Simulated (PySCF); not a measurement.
## Telling isomers of C6H13NO2Si apart by NMR

Theoretical values (PySCF 2.14.0 with density-fitted response routines): PBE0/pcSseg-1 with gauge-including orbitals, GFN2-xTB geometry. Gas phase, one conformer, non-relativistic Hamiltonian, fast rotation and ring inversion assumed for equivalent nuclei.

References, each an isolated molecule treated in the same way: ¹H, ¹³C against TMS. Where no couplings were computed, multiplicities follow the n + 1 count of equivalent neighbours, and m marks all less simple cases (inequivalent or close neighbours, rings, F or P nearby). Acid and N–H amide carbonyl carbons lie up to 10 ppm further downfield in solution (hydrogen bonding). Shifts are as computed. Against solution values, carbons near 30 ppm lie about +3 ppm off and those near 130 ppm about +5 ppm. Of 1309 compounds with measured shifts, 239 miss one by over three times the rms of a fit or turn the order of signals round; such compounds aren't used in these exercises. Groups on amide-type nitrogens are kept apart (slow C–N rotation). OH and NH positions are gas-phase values without hydrogen bonding to other molecules.

(1) Tabulate the signals of `C[SiH2][C@H](OC1CC1)C(N)=O`, `CC(=O)N[SiH]1CCOCC1` and their relative energies.

(2) What is the quickest way to tell C[SiH2][C@H](OC1CC1)C(N)=O from CC(=O)N[SiH]1CCOCC1?

Answers

(1) 
```json
{"SMILES": "C[SiH2][C@H](OC1CC1)C(N)=O", "carbon types": "1×C 2×CH 2×CH2 1×CH3", "δC": "174.9, 77.3, 57.3, 8.9, 7.5, -8.7", "δH": "6.35 (br, 1H), 4.62 (br, 1H), 4.08 (m, 1H), 3.97 (m, 1H), 3.64 (m, 1H), 3.38 (m, 1H), 0.87 (m, 1H), 0.60 (m, 1H), 0.59 (m, 1H), 0.36 (m, 1H), 0.26 (m, 3H)", "E rel. (kcal/mol)": "41.1"}
{"SMILES": "CC(=O)N[SiH]1CCOCC1", "carbon types": "1×C 4×CH2 1×CH3", "δC": "178.8, 71.2, 23.6, 17.1", "δH": "5.03 (m, 1H), 4.50 (m, 2H), 4.50 (br s, 1H), 3.38 (m, 2H), 2.00 (s, 3H), 0.95 (m, 2H), 0.91 (m, 2H)", "E rel. (kcal/mol)": "0.0"}
```

Energies are electronic energies at PBE0/pcSseg-1 on these geometries, without zero-point or thermal terms, each for the one conformer computed, which needn't be the lowest.

(2) Count the carbon signals: 6 against 4. The first has an sp3 CH bonded to O and Si, α to a carbonyl at 77.3 ppm, the second an sp3 CH2 bonded to O at 71.2 ppm. Their most deshielded carbons lie at 174.9 and 178.8 ppm. In the proton spectra the most deshielded non-exchanging signals are 4.08 (m, 1H) and 5.03 (m, 1H).

Of two timed runs behind this (PBE0/pcSseg-1 NMR shielding; inputs of 23 atoms), the shorter took 65 s of wall time and the longer 1.8 min, on one thread of Arm Neoverse N1 or Arm Neoverse V2. The hosts were shared, so the times are rough.
